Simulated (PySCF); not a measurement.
Compound: C₅H₁₁Al.
Atom-mapped SMILES: `[CH3:1][Al:2]1[CH2:3][CH2:4][CH2:5][CH2:6]1` (hydrogens: H7, H8, H9 on C1; H10, H11 on C3; H12, H13 on C4; H14, H15 on C5; H16, H17 on C6)

Geometry (PBE0-D3(BJ)/def2-SVP, Å), atoms numbered from 1 in this order:
```
atom  x, y, z in Å
C1     2.6890    0.0192    1.1242
Al2    0.8793   -0.0068    0.3776
C3     0.1474   -0.7834   -1.2807
C4    -1.2262   -0.0892   -1.3426
C5    -1.8242    0.0777    0.0647
C6    -0.8223    0.7612    1.0149
H7     2.6937    0.1727    2.2154
H8     3.2481   -0.9049    0.9039
H9     3.2689    0.8498    0.6829
H10    0.7228   -0.6794   -2.2142
H11    0.0112   -1.8733   -1.1315
H12   -1.1056    0.9161   -1.7887
H13   -1.9368   -0.6241   -1.9969
H14   -2.7849    0.6190    0.0066
H15   -2.0694   -0.9271    0.4572
H16   -0.8183    1.8549    0.8374
H17   -1.0848    0.6331    2.0771
```

Computed at PBE0/pcSseg-1 (PySCF, non-relativistic), with Q(27Al) = 0.1466 b: Al2, 27Al (I = 5/2): χzz = 50.95 MHz, η = 0.250.

Q: Where would the pure quadrupole (NQR) lines of 27Al at Al2 fall for the rigid, isolated species?

A: From the eigenvalues of H = χ/[4I(2I − 1)] × [3Iz² − I(I + 1) + η(Ix² − Iy²)], steps between neighbouring levels, labelled as for η = 0: ±1/2↔±3/2 8.148 MHz, ±3/2↔±5/2 15.10 MHz (aluminium bonded to 3 C).

In a crystal, neighbours and librations shift these lines. These gradients aren't converged with respect to the basis.

One conformer stands for the species.

The PBE0/pcSseg-1 NMR shielding run behind this (17 atoms in its input) took 59 s on one thread of Intel Xeon at 2.5 GHz, with a peak memory of 0.78 GiB. The host was shared, so the time is rough.
